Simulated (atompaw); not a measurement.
## Pseudopotential generation for Lr: PAW (atompaw), PBEsol, scalar-relativistic.

atompaw 4.2.0.5 input, output lines left out:

```
Lr 103
GGA-PBESOL scalarrelativistic loggrid 2001 logderivrange -3 5 201
7 7 6 5 0 0
7 1 1
6 2 0
0 0 0
c
c
c
c
c
c
v
c
c
c
c
c
v
c
c
c
v
c
v
3
3.00 2.30 2.45 2.10
y
-0.2
n
y
2.2
n
y
0.25
n
y
-0.4
n
custom rrkj vanderbiltortho sinc
4 0 ultrasoft
2.10
2.10
3.00
3.00
2.75
2.75
1.40
1.40
```

Results:

```json
{
 "Cutoffs needed": "100 Ry and 160 Ry (the cutoffs (Ry, on a coarse ladder) from which the occupation-weighted sum of valence levels, in a spherical-Bessel basis at the reference potential, stays within 10 and 1 mRy of its value at 400 Ry)",
 "Ghost test": "ghost states, extra bound levels that the all-electron valence spectrum of the same l lacks: s at -69.6 eV, p at -14.4 eV; a true bound ghost makes a file unfit for plane-wave use (spherical-Bessel basis up to 400 Ry, 20 bohr box)",
 "Lowest eigenvalue of the overlap operator": "0.05 (s channel)",
 "Overlap eigenvalues printed by atompaw (projector basis)": "0.029, 0.072, 0.174, 2.07, 523, 902, 2.87e+03, 1.12e+06",
 "Share of each valence orbital outside the PAW sphere": "7s 56 %, 7p 90 %, 6d 37 %, 5f 0 %"
}
```

Generation and tests took about 9.8 s on one core of a shared server CPU.
